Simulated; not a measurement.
Reactions of C₃HN₃Si (`N#C[SiH](C#N)C#N`).

Calculated with an electronic-structure code (gas phase, PBE0-D4/def2-TZVP geometries, no zero-point term in ΔE). CBS: MP2 limit from def2 TZ/QZ plus the TZ coupled-cluster correction, frozen cores. This one scheme is used for every species. DFT in def2-TZVPP. For Ga, Se outer-core shells are correlated without core-valence functions, which leaves a few kJ/mol of doubt a bond. Scalar relativity is left out up to krypton. Each species was taken in one conformer, which may not be the lowest. Close contacts that the SMILES don't draw, and that count in the energies: O···B 1.68 Å in `BCO`.

| reaction | LDA (SPW92) (kJ/mol) | revPBE-D4 (kJ/mol) | ωB97X-V (kJ/mol) | r2SCAN-D4 (kJ/mol) | CCSD(T)/CBS(def2) (kJ/mol) |
| --- | --- | --- | --- | --- | --- |
| `N#C[SiH](C#N)C#N` + `C[SeH]` → `N#CC[SeH]` + `N#C[SiH2]C#N` | 18 | 29 | 31 | 33 | 37 |
| `N#C[SiH](C#N)C#N` + SiH₄ → `N#C[SiH3]` + `N#C[SiH2]C#N` | -25 | -20 | -26 | -24 | -24 |
| `N#C[SiH](C#N)C#N` + `[OH][GaH2]` → `N#C[O][GaH2]` + `N#C[SiH2]C#N` | 38 | 50 | 54 | 52 | 73 |
| `N#C[SiH](C#N)C#N` + `BCO` → `BCOC#N` + `N#C[SiH2]C#N` | 72 | 74 | 70 | 73 | 87 |

Largest T1 diagnostic: 0.015, for `N#C[O][GaH2]`.

Wall times of runs on species here (5 to 9 atoms): revPBE-D4/def2-TZVPP single point (10 runs), 0.6 to 2 s each; PBE0-D4/def2-TZVP vibrational analysis (10 runs), 9 s to 2.1 min each. They ran on 2 to 4 threads of Arm Neoverse V1 or Arm Neoverse V2 (where recorded). Some hosts were shared, and the program was a development build.
